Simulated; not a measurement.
Coupled-cluster diagnostics for the cluster AsP₃.

Geometry of the singlet (r2SCAN-D4/def2-SVP):

```
atom   x (Å)   y (Å)   z (Å)
  P1  -0.034   0.659  -1.603
  P2  -1.234   0.042   0.064
  P3   1.101   0.521   0.212
 As4   0.167  -1.222   1.326
```

Correlated methods freeze 24 core orbitals; core or outer-core shells of As are correlated, in sets that lack core-valence functions. The geometry of the singlet was relaxed on an unsound state (restricted singlet, unstable towards broken spin symmetry at other levels and untested here). Another isomer (singlet) lies 2.30 eV lower at PBE0-D4/def2-TZVP; other spin states weren't run for this one.

Estimate the CCSD(T) correlation energy, the shares of MP2 and (T), T1 and the reference's ⟨S²⟩ for: charge 0, singlet, own geometry in def2-TZVPP; and the rough time on 4 threads of Arm Neoverse V2 on a shared host.


| state | basis | correlation (eV) | MP2 share (%) | (T) share (%) | T1 | ⟨S²⟩ (pure) | wall time | remarks |
| --- | --- | --- | --- | --- | --- | --- | --- | --- |
| charge 0, singlet, own geometry | def2-TZVPP | -20.867 | 92.7 | 7.0 | 0.022 | 0.00 (0.00) | 23 s | large T1 (0.022), restricted SCF unstable |
Customary marks for T1 are 0.02 (closed shells), 0.045 (open shells) and about 0.05 (3d metals). T1 exceeds 0.02 in 1 of 1 rows and 0.045 in 0; the higher it lies, the less the single-reference result can be trusted.
